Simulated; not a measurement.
All-electron atom: Pu50+ in [Kr] 4d8 (the NIST ground configuration).

All-electron calculation, scalar-relativistic Kohn-Sham, PBE, spin-polarised, spherical densities, finite nucleus; open shells are filled with parallel spins first (spin-orbit coupling, left out, can overturn this in heavy ions); Fermi nuclear charge, rms radius 5.8948 fm. Program: a radial shooting solver on a logarithmic mesh with Libxc functionals.

Energy parts (hartree):
part                       energy
total                 -27806.7958
kinetic                33264.2743
electron-nucleus      -66505.1056
Hartree                 5822.1433
exchange-correlation    -388.1077

Orbitals (lengths in bohr, moments of r in powers of bohr; r(max) is where P^2 peaks):
| orbital | occ. | eigenvalue (hartree) | <1/r> | r(max) |
|---|---|---|---|---|
| 1s up | 1 | -4580.684 | 127.4 | 0.007817 |
| 1s down | 1 | -4580.682 | 127.4 | 0.007817 |
| 2s up | 1 | -937.3995 | 30.06 | 0.04673 |
| 2s down | 1 | -937.2918 | 30.06 | 0.04673 |
| 2p up | 3 | -789.3322 | 24.83 | 0.04016 |
| 2p down | 3 | -789.2389 | 24.83 | 0.04015 |
| 3s up | 1 | -304.3428 | 11.16 | 0.1320 |
| 3s down | 1 | -304.2901 | 11.16 | 0.1320 |
| 3p up | 3 | -263.1926 | 9.702 | 0.1350 |
| 3p down | 3 | -263.1342 | 9.702 | 0.1350 |
| 3d up | 5 | -229.2367 | 8.970 | 0.1104 |
| 3d down | 5 | -229.1463 | 8.969 | 0.1104 |
| 4s up | 1 | -135.4704 | 5.255 | 0.2835 |
| 4s down | 1 | -135.2309 | 5.254 | 0.2834 |
| 4p up | 3 | -120.7072 | 4.698 | 0.2995 |
| 4p down | 3 | -120.4735 | 4.695 | 0.2994 |
| 4d up | 5 | -107.2920 | 4.354 | 0.2953 |
| 4d down | 3 | -107.0565 | 4.353 | 0.2953 |

The highest occupied level is 4d down at -2913.2 eV. Summed over all electrons, <r^2> = 2.103 bohr^2, which gives a Langevin (diamagnetic) susceptibility term of -1.67 x 10^-6 cm^3/mol. The electron density at the nucleus is 8.021e+06 e/bohr^3 (large components only). Spin moment in Bohr magnetons: 2. The density falls to 0.001 e/bohr^3 at r = 0.86 bohr. For comparison, the ionisation energy in NIST's Atomic Spectra Database is 2918 eV (theoretical). In exact Kohn-Sham theory the highest level is minus the ionisation energy; the functional's error, spin-orbit coupling or QED terms that a run lacks, the filling of open shells and the uncertainty of a tabulated value can all part the two. The spin density at the nucleus is -61.20 e/bohr^3 (1s -7.24, 2s -72.14, 3s 5.86, 4s 12.32).

The run behind this took 0.18 s of wall time on one thread (processor not recorded).
